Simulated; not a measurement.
Charge is removed step by step from the 6d5/2 level of neutral hassium, starting from [Rn] 5f14 6d(3/2: 4, 5/2: 2) 7s2. All-electron calculation, Dirac Kohn-Sham, PBE, spin-unpolarised, spherical densities, point nucleus. Program: a radial shooting solver on a logarithmic mesh with Libxc functionals.

| removed (e) | E - E(0) (eV) | eigenvalue (eV) | E minus straight line (eV) |
|---|---|---|---|
| 0 | 0.000 | -4.122 | 0.000 |
| 0.25 | 1.283 | -6.159 | -0.807 |
| 0.5 | 3.088 | -8.297 | -1.091 |
| 0.75 | 5.439 | -10.526 | -0.829 |
| 1 | 8.358 | -12.839 | 0.000 |

Removing the whole electron costs 8.358 eV by Delta-SCF, against 4.122 eV from minus the eigenvalue at the starting occupation. Slater's transition state (half an electron removed) gives 8.297 eV. Integrating minus the eigenvalue over the occupation (Janak's theorem) gives 8.358 eV. The mean slope of the eigenvalue, de/dn, is 8.72 eV per electron. Ionisation energy of Hs in the NIST Atomic Spectra Database: 7.6 eV (semi-empirical).

Beside tabulated values, note that spin-unpolarised runs miss the spin-polarisation part of the exchange energy of open shells.

Time and hardware: 5 timed runs behind this needed 0.22 s of wall time each, on one thread (processor not recorded).
